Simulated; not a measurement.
`[F][Ga]([F])[Cl]` + `C[Se]B(Cl)Cl` → `C[Se][Ga]([F])[F]` + `ClB(Cl)Cl` at 700 K and 1 bar (redistribution).

Isolated molecules relaxed with PBE0-D4/def2-TZVP; ΔE leaves out vibrations. CCSD(T)/CBS is the MP2 limit (def2-TZVPP, def2-QZVPP) plus CCSD(T) − MP2 in def2-TZVPP, frozen cores. This one scheme is used for every species. For Ga, Se outer-core shells are correlated without core-valence functions, which leaves a few kJ/mol of doubt a bond. Scalar relativity is left out up to krypton. One conformer a species, not always the lowest.

| species | CCSD(T)/CBS energy (Eh) | H − E (kJ/mol) | S (J/(mol·K)) |
| --- | --- | --- | --- |
| `[F][Ga]([F])[Cl]` | -2583.43598 | 60.9 | 377.0 |
| `C[Se]B(Cl)Cl` | -3385.02344 | 186.6 | 463.2 |
| `C[Se][Ga]([F])[F]` | -4564.21286 | 184.8 | 502.7 |
| `ClB(Cl)Cl` | -1404.24732 | 63.0 | 349.7 |

H − E and S are ideal-gas, rigid-rotor, harmonic terms from PBE0-D4/def2-TZVP, for one conformer and one mirror image of each species. 1 Eh = 2625.50 kJ/mol, R = 8.31446 J/(mol·K).

By hand: ΔE, ΔH, ΔS and ΔG.

ΔE = (-4564.21286) + (-1404.24732) − (-2583.43598) − (-3385.02344) = -0.00076 Eh = -2.0 kJ/mol. Δ(H − E) = 184.8 + 63.0 − 60.9 − 186.6 = 0.3, so ΔH = -1.7 kJ/mol. ΔS = 502.7 + 349.7 − 377.0 − 463.2 = 12.2 J/(mol·K). ΔG = -1.7 − 700 × (12.2)/1000 = -10.2 kJ/mol.

By hand: the equilibrium constant, and the temperature at which ΔG would vanish if ΔH and ΔS stayed fixed.

log₁₀ K = −ΔG/(RT ln 10) = 0.8. ΔH and −TΔS have one sign here, so there is no such temperature. One of them is within its doubt of zero, so this could turn.

TΔS isn't small against ΔH here. A doubt of 5 kJ/mol in ΔE shifts log₁₀ K by 0.4 here. Other conformers and mirror images would add mixing entropy, several J/(mol·K) or more a flexible species. Modes under 60 cm⁻¹, often nearly free rotors, make the harmonic entropy too high. These are equilibria of isolated gas molecules and say nothing of rates. Largest T1 diagnostic: 0.014 (customary marks: 0.02 for closed shells, 0.045 for open ones).

Wall-clock times of runs on species here (4 to 8 atoms): PBE0-D4/def2-TZVPP single point (4 runs), 1.7 to 4.6 s each on 2 to 4 threads; PBE0-D4/def2-TZVP relaxation (4 runs), 6.5 to 43 s each on 2 to 4 threads; CCSD(T)/def2-QZVPP single point (2 runs), 5 to 50 s each on 2 to 4 threads, plus one NVIDIA H100 GPU for one of the runs; PBE0-D4/def2-TZVP vibrational analysis (4 runs), 16 s to 3 min each on 2 to 4 threads. They ran on various AMD EPYC and Arm Neoverse processors. The hosts and some GPUs were shared with other jobs. The program was a development build.
